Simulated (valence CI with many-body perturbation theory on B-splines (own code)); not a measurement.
Ra⁶⁷⁺: what the settings do

Computed by relativistic CI+MBPT: three valence electrons over a frozen Dirac-Fock core [Ar], radial functions for each j: 6 s, 6 p, 5 d, 5 f, 1 g, with the one-electron correlation potential Σ1 (screened to all orders), the two-electron term Σ2, the three-electron term Σ3, Breit, model QED; selected single and double excitations, second order for the rest, scaled by the run's own slope (own B-spline code, finite nucleus).

The last digits are not significant, and no measured levels were compared; by estimate large intervals hold to a few tenths of a per cent, small ones and those within an open d or f shell to about a per cent. The list stops below the first excitations out of the core. Only levels of the ground parity were solved; by the run's estimate the other parity begins above the list, which can be wrong where configurations are misplaced.

The reference run has the lowest level (3d3/2^3) J=3/2 and an ionisation energy of 7894.89 eV. Its largest variational space holds 2120 state functions.

Levels are named by their leading jj configuration (3d3/2^4 stands for four electrons in 3d with j = 3/2), which in mixed levels can hold well under half, so a name can repeat and another be missing. Letters in brackets count levels of one name in rising energy.

Changed runs:
A. screening of Σ1 on → off
B. highest l in the core sums 6 → 5; lowest core n in screening and Σ2 1 → 2
C. hole-hole ladder in Σ2 on → off
D. Davidson tolerance 2e-05 → 0.03 (bad on purpose)

Excitation energies of the reference run in cm⁻¹, and shifts in cm⁻¹:

| Level | Reference | A | B | C | D |
| --- | --- | --- | --- | --- | --- |
| (3d3/2^2 3d5/2) J=5/2 [a] | 1263830 | +317 | +11 | -4431 | 0 |
| (3d3/2^2 3d5/2) J=3/2 | 1324280 | +317 | +12 | -2834 | 0 |
| (3d3/2^2 3d5/2) J=9/2 | 1354320 | +317 | +11 | -6911 | 0 |
| (3d3/2^2 3d5/2) J=7/2 | 1364820 | +319 | +12 | -4734 | 0 |
| (3d3/2^2 3d5/2) J=1/2 | 1378990 | +318 | +13 | -952 | 0 |
| (3d3/2^2 3d5/2) J=5/2 [b] | 1629710 | +324 | +14 | +3848 | 0 |
| Ionisation energy (eV) | 7894.89 | -0.017 | +0.06 | -0.88 | 0 |

No effect on these energies: D.

Time and hardware: 5 timed runs behind this took 17 to 20 s of wall time each (median 19 s), on one thread of Intel Xeon Platinum 8259CL (Skylake/Cascade Lake). The hosts were shared with other jobs, which can slow a run.
